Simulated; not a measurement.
System: dimethoxysilane, C₂H₈O₂Si, charge 0, multiplicity 1. 
Coordinates optimised at B3LYP-D3(BJ)/def2-TZVP:
SMILES: CO[SiH2]OC
```xyz
13

Si    -0.0419     0.7340     0.5386
O     -1.1044    -0.5123     0.6294
C     -2.0192    -0.8560    -0.4009
O      1.1035     0.5285    -0.6175
C      2.0958    -0.4868    -0.5843
H      0.5768     0.7883     1.8792
H     -0.7347     1.9805     0.1524
H     -1.5022    -1.3183    -1.2460
H     -2.7365    -1.5685     0.0058
H     -2.5633     0.0227    -0.7618
H      1.6610    -1.4669    -0.7976
H      2.8407    -0.2584    -1.3462
H      2.5921    -0.5288     0.3904
```
Charge 0, spin multiplicity 1.

Computed values are from the program. Valence correlation only, unless marked. UHF or UKS for open shells. Spin-orbit coupling is left out. No relativistic terms. Basis-set limits of correlation are two-point, X^-3; Hartree-Fock from the larger set. [CCSD(T)-MP2]/basis is that difference in the basis named.

The atomisation energy De is 1172.4 kcal/mol at RI-MP2/CBS(cc-pV(T+d)Z,cc-pV(Q+d)Z)+[CCSD(T)-MP2]/cc-pV(T+d)Z and the total energy is -520.4013 Eh at RI-MP2/CBS(cc-pV(T+d)Z,cc-pV(Q+d)Z)+[CCSD(T)-MP2]/cc-pV(T+d)Z. The dipole moment is 1.12 D at CCSD(T)/aug-cc-pV(D+d)Z. The T1 diagnostic is 0.011 at CCSD/cc-pV(T+d)Z.
